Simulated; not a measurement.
Species: Rn3+. Configuration: [Hg] 6p3 (the NIST ground configuration).

Calculated with a radial shooting solver on a logarithmic mesh with Libxc functionals: Dirac Kohn-Sham, Slater X-alpha with alpha = 0.765, spin-unpolarised, spherical densities, finite nucleus; open shells fill j = l - 1/2 first; Fermi nuclear charge, rms radius 5.6915 fm.

Energy parts (eV):
total: -643494.03
kinetic: 762284.95
electron-nucleus: -1636116.35
Hartree: 242916.93
exchange: -12579.57

Orbitals (lengths in bohr, moments of r in powers of bohr; <r^-3> diverges for s and p1/2):
[
 {"orbital": "1s1/2", "occ.": "2", "eigenvalue (eV)": "-98450.08", "<r^-3>": "-", "small-component weight": "1.09e-01"},
 {"orbital": "2s1/2", "occ.": "2", "eigenvalue (eV)": "-17958.74", "<r^-3>": "-", "small-component weight": "2.54e-02"},
 {"orbital": "2p1/2", "occ.": "2", "eigenvalue (eV)": "-17301.75", "<r^-3>": "-", "small-component weight": "2.55e-02"},
 {"orbital": "2p3/2", "occ.": "4", "eigenvalue (eV)": "-14545.18", "<r^-3>": "27760", "small-component weight": "2.21e-02"},
 {"orbital": "3s1/2", "occ.": "2", "eigenvalue (eV)": "-4432.846", "<r^-3>": "-", "small-component weight": "8.61e-03"},
 {"orbital": "3p1/2", "occ.": "2", "eigenvalue (eV)": "-4130.422", "<r^-3>": "-", "small-component weight": "8.58e-03"},
 {"orbital": "3p3/2", "occ.": "4", "eigenvalue (eV)": "-3506.389", "<r^-3>": "6694", "small-component weight": "7.58e-03"},
 {"orbital": "3d3/2", "occ.": "4", "eigenvalue (eV)": "-3008.557", "<r^-3>": "1184", "small-component weight": "7.48e-03"},
 {"orbital": "3d5/2", "occ.": "6", "eigenvalue (eV)": "-2877.601", "<r^-3>": "944.6", "small-component weight": "7.22e-03"},
 {"orbital": "4s1/2", "occ.": "2", "eigenvalue (eV)": "-1082.213", "<r^-3>": "-", "small-component weight": "3.04e-03"},
 {"orbital": "4p1/2", "occ.": "2", "eigenvalue (eV)": "-948.0586", "<r^-3>": "-", "small-component weight": "2.95e-03"},
 {"orbital": "4p3/2", "occ.": "4", "eigenvalue (eV)": "-790.7175", "<r^-3>": "1699", "small-component weight": "2.56e-03"},
 {"orbital": "4d3/2", "occ.": "4", "eigenvalue (eV)": "-571.7089", "<r^-3>": "276.9", "small-component weight": "2.36e-03"},
 {"orbital": "4d5/2", "occ.": "6", "eigenvalue (eV)": "-542.3095", "<r^-3>": "215.4", "small-component weight": "2.26e-03"},
 {"orbital": "4f5/2", "occ.": "6", "eigenvalue (eV)": "-255.7209", "<r^-3>": "50.25", "small-component weight": "1.91e-03"},
 {"orbital": "4f7/2", "occ.": "8", "eigenvalue (eV)": "-248.5771", "<r^-3>": "47.39", "small-component weight": "1.87e-03"},
 {"orbital": "5s1/2", "occ.": "2", "eigenvalue (eV)": "-233.6032", "<r^-3>": "-", "small-component weight": "8.95e-04"},
 {"orbital": "5p1/2", "occ.": "2", "eigenvalue (eV)": "-184.5723", "<r^-3>": "-", "small-component weight": "8.06e-04"},
 {"orbital": "5p3/2", "occ.": "4", "eigenvalue (eV)": "-151.2583", "<r^-3>": "356.3", "small-component weight": "6.80e-04"},
 {"orbital": "5d3/2", "occ.": "4", "eigenvalue (eV)": "-80.4582", "<r^-3>": "43.90", "small-component weight": "4.94e-04"},
 {"orbital": "5d5/2", "occ.": "6", "eigenvalue (eV)": "-75.8927", "<r^-3>": "33.54", "small-component weight": "4.67e-04"},
 {"orbital": "6s1/2", "occ.": "2", "eigenvalue (eV)": "-50.8172", "<r^-3>": "-", "small-component weight": "1.92e-04"},
 {"orbital": "6p1/2", "occ.": "2", "eigenvalue (eV)": "-38.0660", "<r^-3>": "-", "small-component weight": "1.50e-04"},
 {"orbital": "6p3/2", "occ.": "1", "eigenvalue (eV)": "-33.1131", "<r^-3>": "52.69", "small-component weight": "1.24e-04"}
]

The highest occupied level is 6p3/2 at -33.113 eV. The density falls to 0.001 e/bohr^3 at r = 3.69 bohr.

The run behind this took 0.21 s of wall time on one thread (processor not recorded).
